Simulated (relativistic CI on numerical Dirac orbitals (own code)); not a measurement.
**Level scheme of Hs VII**

Computed by Dirac-Coulomb-Breit CI, orbitals from a KLI potential per configuration, model QED (radiative potential, 1s self-energy scaled to tabulated hydrogen-like ionisation energies), unscaled Slater integrals (own radial code, finite nucleus).

Configuration list (outside the closed core [Xe] 4f14 5d10 6s2): 5f14.6p6.6d2, 5f14.6p6.6d.7s, 5f14.6p6.7s2, 5f14.6p6.6d.6f, 5f14.6p6.6d.7p, 5f14.6p6.7s.7p, 5f14.6p6.6f2, 5f14.6p5.6d3, 5f14.6p6.6d.6g, 5f14.6p6.6d.7d, 5f14.6p6.6d.8s, 5f14.6p6.6f.7s, 5f14.6p6.6d.8p, 5f14.6p6.7p2, 5f14.6p6.5g2, 5f13.6p6.6d3. Levels of other configurations are missing.

The lowest level is 5f14.6p6.6d2 3F_2, with 81 % of that term; Hund's rules for 5f14.6p6.6d2 give 3F with J = 2, in agreement.

```csv
No.,Configuration,Term,J,E (cm⁻¹),%,Lifetime (s)
1,5f14.6p6.6d2,3F,2,0,81,
2,5f14.6p6.6d2,3P,0,17411,83,1.05e+00
3,5f14.6p6.6d2,3F,3,18472,100,7.70e-03
4,5f14.6p6.6d2,1D,2,26668,42,1.22e-02
5,5f14.6p6.6d2,3F,4,28807,62,7.13e-02
6,5f14.6p6.6d2,3P,1,30570,100,2.13e-02
7,5f14.6p6.6d2,1G,4,46048,62,5.02e-03
8,5f14.6p6.6d2,3P,2,48176,57,5.35e-03
9,5f14.6p6.6d.7s,3D,1,65196,100,2.10e-03
10,5f14.6p6.6d.7s,3D,2,69429,84,1.72e-03
11,5f14.6p6.6d2,1S,0,69835,79,1.64e-03
12,5f14.6p6.6d.7s,3D,3,86416,100,1.47e-03
13,5f14.6p6.6d.7s,1D,2,98121,80,8.95e-04
14,5f14.6p6.7s2,1S,0,141036,95,5.59e-04
15,5f14.6p6.6d.7p,3F°,2,142199,73,2.33e-10
16,5f14.6p6.6d.7p,3D°,1,148756,56,1.44e-10
17,5f14.6p6.6d.7p,3P°,2,168082,40,1.43e-10
18,5f14.6p6.6d.7p,3F°,3,169043,51,1.64e-10
19,5f14.6p6.6d.7p,3D°,2,200392,47,6.67e-11
20,5f14.6p6.7s.7p,3P°,0,200930,65,3.56e-10
21,5f14.6p6.6d.7p,3P°,1,202294,35,9.50e-11
22,5f14.6p6.6d.7p,3F°,3,204661,48,7.20e-11
23,5f14.6p6.6d.7p,3P°,0,212738,64,4.84e-11
24,5f14.6p6.7s.7p,3P°,1,217306,59,5.88e-11
25,5f14.6p6.6d.7p,3F°,4,223996,100,9.21e-11
26,5f14.6p6.6d.7p,3P°,2,225085,52,6.72e-11
27,5f14.6p6.6d.7p,3D°,3,225127,58,5.82e-11
28,5f14.6p6.6d.7p,1P°,1,232286,57,9.67e-11
29,5f14.6p6.7s.7p,3P°,2,266833,98,9.34e-11
30,5f14.6p6.6d.6f,3H°,4,282726,53,
31,5f14.6p6.6d.6f,3F°,2,283718,64,
32,5f14.6p6.6d.6f,3G°,3,285672,62,
33,5f14.6p6.7s.7p,1P°,1,285701,61,3.60e-11
34,5f14.6p6.6d.6f,3H°,4,286181,35,
35,5f14.6p6.6d.6f,3F°,3,289668,41,
36,5f14.6p6.6d.6f,3H°,5,290356,77,
37,5f14.6p6.6d.6f,3P°,2,294017,38,
38,5f14.6p6.6d.6f,3D°,1,298192,56,
39,5f14.6p6.7p2,3P,0,301301,45,1.99e-10
40,5f14.6p6.6d.7d,3D,1,301707,64,8.05e-11
41,5f14.6p6.6d.7d,3G,3,301931,71,8.20e-11
42,5f14.6p6.6d.6f,1G°,4,303925,45,
43,5f14.6p6.6d.7d,3F,2,306318,76,7.97e-11
44,5f14.6p6.6d.6f,3F°,4,306330,48,
45,5f14.6p6.6d.6f,3H°,6,306450,99,
```

Energies count from the lowest computed level; ° marks odd parity; lifetimes are radiative, by E1, M1, E2 decay to levels of this space only; some are left blank where a channel outside the calculation adds to the decay or the decay crosses a small, uncertain gap.

The mean weight of the leading LS term, summed over parents, in these 45 levels is 66 %, and that of the leading jj configuration (from the same eigenvectors) 87 %, so jj coupling describes them better and the LS labels are nominal.

At this charge configurations can still be misplaced by up to about 7 % of their energy. Terms inside the open d or f shell come out 10 to 20 % too wide with unscaled integrals. Levels and lines within the n = 5 or 6 shells can be off by up to 10 % or somewhat more, and those that change n by about 2 %, since core polarisation is missing.

LS names give the leading component of a level, which can be under half, so a name can repeat, a term be missing and a line seem to break the LS rules.

Cost: the run behind this took 4 s of wall time on one thread (processor not recorded).
